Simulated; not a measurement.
Task: These are the eigenvalues of the occupied orbitals of an atom or ion with whole-number occupations (eV). Method: scalar-relativistic Kohn-Sham, SOGGA, spin-unpolarised, spherical densities, point nucleus; computed with a radial shooting solver on a logarithmic mesh with Libxc functionals.

| orbital | eigenvalue |
|---|---|
| 1s | -146705.1 |
| 2s | -28510.48 |
| 2p | -22750.28 |
| 3s | -7446.730 |
| 3p | -5883.618 |
| 3d | -4734.433 |
| 4s | -2037.165 |
| 4p | -1529.512 |
| 4d | -1091.677 |
| 4f | -651.6392 |
| 5s | -514.1021 |
| 5p | -350.6425 |
| 5d | -199.4802 |
| 6s | -115.6358 |
| 6p | -74.9655 |
| 5f | -60.7043 |
| 7p | -27.9915 |

Which element is it, and in what charge state? The configuration may be excited.

Result: Z = 101, mendelevium, charge +4: Md4+ in [Xe] 4f14 5d10 5f11 6s1 6p6 7p1. The list shows which subshells hold electrons but not how many an open one holds; the 1s level, -5391.3 hartree, gives Z - s = 103.8 by -(Z - s)^2/2, which with screening and relativity narrows Z to a few neighbours, and the depths of the outer levels then fix element, charge and occupations together.

Run time: the run behind this needed 0.37 s on one thread (processor not recorded).
